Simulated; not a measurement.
Consider the ligand exchange at the Si–C bond: `CC(C)[Si]Cl` + NH₃ → `N[Si]Cl` + propane.

Gas-phase electronic energies from the program, PBE0-D4/def2-TZVP geometries. CCSD(T)/CBS is the MP2 limit (def2-TZVPP, def2-QZVPP) plus CCSD(T) − MP2 in def2-TZVPP, frozen cores. This one scheme is used for every species. DFT in def2-TZVPP. B3LYP here is the variant with VWN-RPA as its local correlation; programs differ in this. HSE06 is defined as in plane-wave codes. One conformer a species, not always the lowest.

`CC(C)[Si]Cl`:

Cartesian coordinates in Å:
```
C 1.161 0.497 0.462
C 0.154 -0.577 0.084
C -0.687 -0.175 -1.135
Si -1.108 -1.124 1.400
Cl -1.783 0.748 2.055
H 0.657 1.428 0.729
H 1.836 0.710 -0.374
H 1.779 0.199 1.313
H 0.690 -1.504 -0.166
H -0.052 -0.064 -2.020
H -1.456 -0.916 -1.387
H -1.191 0.778 -0.960
```

NH₃:

Z-matrix (Å, degrees):
```
N
H 1 1.013
H 1 1.013 2 107.1
H 1 1.013 2 107.1 3 -114.5
```

`N[Si]Cl`:

```xyz
5

N    -0.408    0.498   -0.137
Si    1.064    0.152    0.640
Cl    1.119   -1.919    0.269
H    -0.774    1.438   -0.164
H    -1.002   -0.169   -0.607
```

`CCC`:

```xyz
11

C     0.392    0.620   -1.055
C    -0.569   -0.156   -0.171
C     0.029   -0.504    1.182
H     1.304    0.045   -1.244
H     0.690    1.560   -0.582
H    -0.055    0.862   -2.022
H    -1.485    0.427   -0.026
H    -0.875   -1.075   -0.682
H    -0.675   -1.062    1.804
H     0.315    0.399    1.729
H     0.929   -1.116    1.068
```

| level | ΔE (kJ/mol) | difference from CCSD(T)/CBS |
| --- | --- | --- |
| revPBE-D4 | -124.5 | 6.7 |
| PBE0-D4 | -131.2 | 0.0 |
| B3LYP-D4 | -136.0 | -4.8 |
| r2SCANh-D4 | -138.3 | -7.1 |
| r2SCAN0-D4 | -138.2 | -7.0 |
| HSE06-D4 | -131.4 | -0.2 |
| ωB97X-V | -136.7 | -5.5 |
| B2PLYP | -143.0 | -11.8 |
| PBE-QIDH | -135.6 | -4.4 |
| r2SCAN | -140.5 | -9.3 |
| B3LYP | -148.3 | -17.1 |
| LC-ωPBE | -140.8 | -9.6 |
| RPA@PBE/def2-TZVPP | -129.7 | 1.5 |
| CCSD/def2-SVP | -136.7 | -5.5 |
| HF/def2-QZVPP | -156.2 | -25.0 |
| MP2/CBS(def2) | -131.6 | -0.4 |
| CCSD(T)/CBS | -131.2 | 0 |

Largest T1 diagnostic among the species: 0.013.

Leaving LDA and LC-ωPBE aside and taking each functional with its dispersion term where it has one, the values spread over 18.5 kJ/mol, from B2PLYP to revPBE-D4. LDA lies +3.8 kJ/mol from PBE without D4. At CCSD(T), def2-SVP lies −3.2 kJ/mol from the extrapolated value and def2-TZVPP −0.3 kJ/mol.

CCSD(T)/CBS has its own doubt, a few kJ/mol and more with outer-core shells, so smaller differences from it don't rank the levels.

Wall times of runs on species here (4 to 12 atoms): CCSD(T)/def2-SVP single point (4 runs), 0.51 to 6 s each on 2 to 4 threads; PBE-D4/def2-TZVPP single point (4 runs), 1.1 to 3.5 s each on 2 to 4 threads; B3LYP-D4/def2-TZVPP single point (4 runs), 0.83 to 6.5 s each on 2 to 4 threads; wB97X-V/def2-TZVPP single point (4 runs), 1.9 to 10 s each on 2 to 4 threads; MP2/def2-QZVPP single point (2 runs), 22 to 36 s each on 2 to 4 threads; CCSD(T)/def2-QZVPP single point (2 runs), 10 s to 6.5 min each on 2 threads. They ran on AMD EPYC 7R13 or Arm Neoverse V1 (where recorded). Some hosts were shared, and the program was a development build.
